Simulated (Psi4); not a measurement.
I2Pb, singlet, at a GFN2-xTB geometry (such geometries of metal compounds can be far from the true shape) (core potentials on I, Pb).

Input for Psi4:
```
memory 2 GB

molecule {
0 1
  Pb   -0.00852880   -0.00721361    0.96279553
  I     1.06067820   -1.86389256   -0.74947342
  I    -1.04748270    1.87505324   -0.74013476
}

set basis def2-tzvpd

energy('b3lyp')
print_variables()
```

Problem. What dipole moment does B3LYP/def2-TZVPD in Psi4 give?

Solution. 3.16 D

Problem. What is the computed number of basis functions (B3LYP/def2-TZVPD)?

Solution. 174

Problem. What nuclear repulsion energy does B3LYP/def2-TZVPD give?

Solution. 289.2880 Eh
